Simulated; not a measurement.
Values are calculated unless marked as measured or tabulated.
Initial-state core-level shifts of neutral lawrencium when its valence configuration changes from [Rn] 5f14 7s2 7p1. Level of theory: scalar-relativistic Kohn-Sham, r2SCAN, spin-polarised, spherical densities, finite nucleus; open shells are filled with parallel spins first (spin-orbit coupling, left out, can overturn this in heavy ions); meta-GGA in the generalised Kohn-Sham scheme; Fermi nuclear charge, rms radius 5.95 fm (estimated from 0.836 A^(1/3) + 0.57 fm) (a radial shooting solver on a logarithmic mesh with Libxc functionals). Shifts are changes of the shell-averaged eigenvalues in eV (positive: less bound); the change of the density at the nucleus, which sets a Mossbauer isomer shift, is in e/bohr^3, on a base of 1.781e+07.

\begin{tabular}{lrrrrr}
valence & 3p & 4s & 4p & 4d & density at nucleus \\ \hline
5f14 6d1 7s2 & +2.653 & +2.655 & +2.656 & +2.657 & -92 \\
5f13 7s2 7p2 & -10.092 & -10.048 & -10.032 & -10.032 & +497 \\
5f11 6d2 7s2 7p2 & -24.762 & -24.550 & -24.480 & -24.472 & +1260 \\
5f14 7s1 7p2 & -1.470 & -1.473 & -1.472 & -1.472 & -422 \\
5f12 6d2 7s2 7p1 & -14.042 & -13.934 & -13.893 & -13.889 & +737 \\
5f14 6d0.5 7s2 7p0.5 & +1.351 & +1.351 & +1.352 & +1.353 & -47 \\
5f13.5 6d0.5 7s2 7p1 & -3.512 & -3.494 & -3.486 & -3.486 & +186 \\
5f13 6d1 7s2 7p1 & -7.001 & -6.959 & -6.942 & -6.941 & +369 \\
5f12 7s2 7p3 & -20.666 & -20.541 & -20.502 & -20.500 & +1024 \\
\end{tabular}

Cost: 10 timed runs behind this took 0.34 to 0.37 s of wall time each (median 0.35 s), on one thread (processor not recorded).
